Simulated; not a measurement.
Results of a calculation; reference values are marked as such.
All-electron atom: the moscovium ion Mc6+ in [Rn] 5f14 6d8 7p1 (not the ground configuration). Code: a radial shooting solver on a logarithmic mesh with Libxc functionals. Model: scalar-relativistic Kohn-Sham, PBEsol, spin-polarised, spherical densities, finite nucleus; open shells are filled with parallel spins first (spin-orbit coupling, left out, can overturn this in heavy ions); Fermi nuclear charge, rms radius 6.1 fm (estimated from 0.836 A^(1/3) + 0.57 fm).

Unscreened Slater integrals over Kohn-Sham orbitals (eV). They are taken over the spin-up orbitals.

\begin{tabular}{lr}
integral & value \\ \hline
F0(7p,7p) & 10.898 \\
F2(7p,7p) & 6.0894 \\
F0(7p,6d) & 12.762 \\
F2(7p,6d) & 5.1633 \\
G1(7p,6d) & 2.0482 \\
G3(7p,6d) & 1.8263 \\
F0(7p,6p) & 13.291 \\
F2(7p,6p) & 4.2030 \\
G0(7p,6p) & 0.72016 \\
G2(7p,6p) & 1.0415 \\
F0(7p,5f) & 14.015 \\
F2(7p,5f) & 2.7001 \\
G2(7p,5f) & 0.63708 \\
G4(7p,5f) & 0.59898 \\
F0(6d,6d) & 18.023 \\
F2(6d,6d) & 9.8476 \\
F4(6d,6d) & 6.7425 \\
F0(6d,6p) & 19.939 \\
F2(6d,6p) & 10.285 \\
G1(6d,6p) & 11.843 \\
G3(6d,6p) & 7.5622 \\
F0(6d,5f) & 22.050 \\
F2(6d,5f) & 7.1407 \\
F4(6d,5f) & 3.6664 \\
G1(6d,5f) & 2.2561 \\
G3(6d,5f) & 2.1548 \\
G5(6d,5f) & 1.7837 \\
F0(6p,6p) & 23.001 \\
F2(6p,6p) & 12.665 \\
F0(6p,5f) & 26.907 \\
F2(6p,5f) & 10.907 \\
G2(6p,5f) & 4.8630 \\
G4(6p,5f) & 3.9877 \\
F0(5f,5f) & 37.443 \\
F2(5f,5f) & 19.201 \\
F4(5f,5f) & 12.881 \\
F6(5f,5f) & 9.6107 \\
\end{tabular}

Derived for the open shells (J is the average intra-shell exchange parameter used in DFT+U). 6d: Racah B = F2/49 - 5 F4/441 = 0.1245 eV, C = 35 F4/441 = 0.5351 eV, C/B = 4.30, F4/F2 = 0.685, J = (F2 + F4)/14 = 1.185 eV. 7p: J = F2/5 = 1.218 eV.

Run time: the run behind this needed 0.3 s of wall time on one thread (processor not recorded).
